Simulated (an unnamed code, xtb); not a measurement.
BGeH5OSi: which of two isomers lies lower

We compare X, `O=[B][GeH2][SiH3]`, a singlet, with Y, `[BH]1O[SiH2][GeH2]1`, a singlet. Both are isolated molecules in the gas phase, relaxed with BLYP-D3(BJ)/def2-SVP; the shapes shown needn't be the lowest conformers.

X (Å):

```yaml
atoms:
  - { symbol: B, position_ang: [-0.6569, -0.3712, -2.8514] }
  - { symbol: Ge, position_ang: [0.4303, -0.2777, -1.1144] }
  - { symbol: O, position_ang: [-1.2651, -0.4138, -3.9043] }
  - { symbol: Si, position_ang: [2.6876, 0.4025, -1.6193] }
  - { symbol: H, position_ang: [-0.2747, 0.7326, -0.1695] }
  - { symbol: H, position_ang: [0.3890, -1.6827, -0.4549] }
  - { symbol: H, position_ang: [3.4790, 0.4726, -0.3478] }
  - { symbol: H, position_ang: [3.3080, -0.5984, -2.5463] }
  - { symbol: H, position_ang: [2.6611, 1.7507, -2.2731] }
```

Y (Å):

```yaml
atoms:
  - { symbol: B, position_ang: [0.6701, 1.0187, -0.7433] }
  - { symbol: Ge, position_ang: [1.3292, 0.7855, -2.7693] }
  - { symbol: O, position_ang: [0.8058, -0.2350, -0.2358] }
  - { symbol: Si, position_ang: [1.4304, -1.2863, -1.5186] }
  - { symbol: H, position_ang: [0.2583, 1.9416, -0.0730] }
  - { symbol: H, position_ang: [0.4422, -2.3991, -1.7155] }
  - { symbol: H, position_ang: [2.7224, -1.8769, -1.0331] }
  - { symbol: H, position_ang: [2.6853, 1.3752, -3.2527] }
  - { symbol: H, position_ang: [0.3259, 0.8332, -3.9576] }
```

Task: Estimate which is lower in electronic energy at CCSD(T)/def2-SVP + ΔMP2/def2-TZVPP, and by roughly how much.

Result: Too close to call at this level: CCSD(T)/def2-SVP + ΔMP2/def2-TZVPP gives E(Y) − E(X) = +1.36 kcal/mol.

How the difference moves with the method:

| level | geometry | E(Y) − E(X) (kcal/mol) | departure from the last row (kcal/mol) | job, with rough time for the two |
| --- | --- | --- | --- | --- |
| GFN2-xTB | GFN2-xTB | +0.81 | −0.56 | optimisation |
| HF/STO-3G | GFN2-xTB | +19.17 | +17.81 | single point, 0.42 s |
| r2SCAN-D4/def2-SVP | GFN2-xTB | +3.96 | +2.60 | single point, 3.6 s |
| BLYP-D3(BJ)/def2-SVP | BLYP-D3(BJ)/def2-SVP | +6.05 | +4.68 | optimisation, 32 s |
| HF/def2-SVP | BLYP-D3(BJ)/def2-SVP | +3.99 | +2.63 | part of the CCSD(T) run |
| MP2/def2-SVP | BLYP-D3(BJ)/def2-SVP | +8.36 | +7.00 | part of the CCSD(T) run |
| CCSD(T)/def2-SVP | BLYP-D3(BJ)/def2-SVP | +7.72 | +6.35 | single point |
| CCSD(T)/def2-SVP + ΔMP2/def2-TZVPP | BLYP-D3(BJ)/def2-SVP | +1.36 |  | single point, 26 s |

As drawn, Y has 1 B–O, 1 O–Si, 1 B–H in place of 1 B=O, 1 Si–H. Structure X has no ring, Y a 4-membered ring.

The largest departure from CCSD(T)/def2-SVP + ΔMP2/def2-TZVPP is that of HF/STO-3G, 17.81 kcal/mol. The last row adds to CCSD(T) the change of the MP2 difference between the two basis sets, here −6.35 kcal/mol, a large step that makes the value less sure.

With harmonic frequencies from BLYP-D3(BJ)/def2-SVP (ideal gas, rigid rotor, one conformer each, 600 K, 1 atm): the zero-point term adds +1.10 kcal/mol; ΔH is +1.47 and ΔG +6.18 kcal/mol.

The correlated steps freeze 16 core orbitals; the filled d shell of Ge is correlated, in a basis made for valence electrons. Run with the unnamed code, xtb 6.7.1; the last row on 2 threads of Arm Neoverse V1 on a shared host.

Wall-clock times with 9 atoms in the input: unnamed code (12 runs), 0.2 to 59 s each. They ran on 2 threads of Arm Neoverse V1. The machines were shared, and the unnamed code was a development build.
